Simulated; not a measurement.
All-electron atom: Am II in [Rn] 5f6 7s2 (not the ground configuration).

All-electron calculation, scalar-relativistic Kohn-Sham, PBE, spin-polarised, spherical densities, point nucleus; open shells are filled with parallel spins first (spin-orbit coupling, left out, can overturn this in heavy ions). Program: a radial shooting solver on a logarithmic mesh with Libxc functionals.

Energy parts (eV):
part                       energy
total                  -826962.80
kinetic                 988375.36
electron-nucleus      -2106984.54
Hartree                 305258.45
exchange-correlation    -13612.07

Orbitals (lengths in bohr, moments of r in powers of bohr; <r^-3> diverges for s and p1/2):
| orbital | occ. | eigenvalue (eV) | <r^-3> |
|---|---|---|---|
| 1s up | 1 | -125673.0 | - |
| 1s down | 1 | -125673.0 | - |
| 2s up | 1 | -23797.87 | - |
| 2s down | 1 | -23797.86 | - |
| 2p up | 3 | -19519.87 | 54570 |
| 2p down | 3 | -19519.85 | 54570 |
| 3s up | 1 | -6078.902 | - |
| 3s down | 1 | -6078.238 | - |
| 3p up | 3 | -4901.589 | 13410 |
| 3p down | 3 | -4900.891 | 13410 |
| 3d up | 5 | -3936.024 | 1444 |
| 3d down | 5 | -3935.479 | 1444 |
| 4s up | 1 | -1586.170 | - |
| 4s down | 1 | -1585.742 | - |
| 4p up | 3 | -1202.401 | 3586 |
| 4p down | 3 | -1202.049 | 3585 |
| 4d up | 5 | -835.4716 | 354.4 |
| 4d down | 5 | -835.0820 | 354.2 |
| 4f up | 7 | -453.0135 | 80.31 |
| 4f down | 7 | -452.3808 | 80.30 |
| 5s up | 1 | -366.1831 | - |
| 5s down | 1 | -364.0562 | - |
| 5p up | 3 | -246.0257 | 876.6 |
| 5p down | 3 | -243.2153 | 885.3 |
| 5d up | 5 | -124.5603 | 71.53 |
| 5d down | 5 | -121.1171 | 72.42 |
| 5f up | 6 | -14.9874 | 7.862 |
| 5f down | 0 | -11.5448 | 7.587 |
| 6s up | 1 | -63.0955 | - |
| 6s down | 1 | -59.7167 | - |
| 6p up | 3 | -33.9420 | 144.4 |
| 6p down | 3 | -31.4579 | 135.7 |
| 7s up | 1 | -10.5634 | - |
| 7s down | 1 | -10.1023 | - |

The highest occupied level is 7s down at -10.102 eV. The configuration is held as typed, so some empty levels lie below it. Summed over all electrons, <r^2> = 79.67 bohr^2, which gives a Langevin (diamagnetic) susceptibility term of -63.1 x 10^-6 cm^3/mol. Spin moment in Bohr magnetons: 6.

Timing: the run behind this needed 0.5 s of wall time on one thread (processor not recorded).
